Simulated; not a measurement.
Task: These are the eigenvalues of the occupied orbitals of an atom or ion with whole-number occupations (hartree). Method: scalar-relativistic Kohn-Sham, TASK exchange with Perdew-Wang LDA correlation, spin-polarised, spherical densities, finite nucleus; meta-GGA in the generalised Kohn-Sham scheme; Fermi nuclear charge, rms radius of each element as measured or else 0.836 A^(1/3) + 0.57 fm; computed with a radial shooting solver on a logarithmic mesh with Libxc functionals.

1s up: -3626.714
1s down: -3626.712
2s up: -662.2540
2s down: -662.2530
2p up: -561.8203
2p down: -561.8183
3s up: -163.2432
3s down: -163.2420
3p up: -134.7581
3p down: -134.7566
3d up: -107.3190
3d down: -107.3175
4s up: -39.48795
4s down: -39.48546
4p up: -30.11653
4p down: -30.11376
4d up: -19.75714
4d down: -19.75394
4f up: -8.44088
4f down: -8.43729
5s up: -7.96927
5s down: -7.96198
5p up: -5.20150
5p down: -5.19558
5d up: -2.10383
5d down: -2.09100
6s up: -1.18174
6s down: -1.11447
6p up: -0.57749
6p down: -0.48203
7s up: -0.12074
7s down: -0.11822

Which element is it, and in what charge state? The configuration may be excited. Open shells, if any, are filled with parallel spins first.

Result: Z = 86, radon, charge 0: Rn in [Hg] 6p4 7s2. The list shows which subshells hold electrons but not how many an open one holds; the 1s level, -3626.7 hartree, gives Z - s = 85.2 by -(Z - s)^2/2, which with screening and relativity narrows Z to a few neighbours, and the depths of the outer levels then fix element, charge and occupations together.

Run time: the calculation behind this took 0.46 s (wall time) on one thread (processor not recorded).
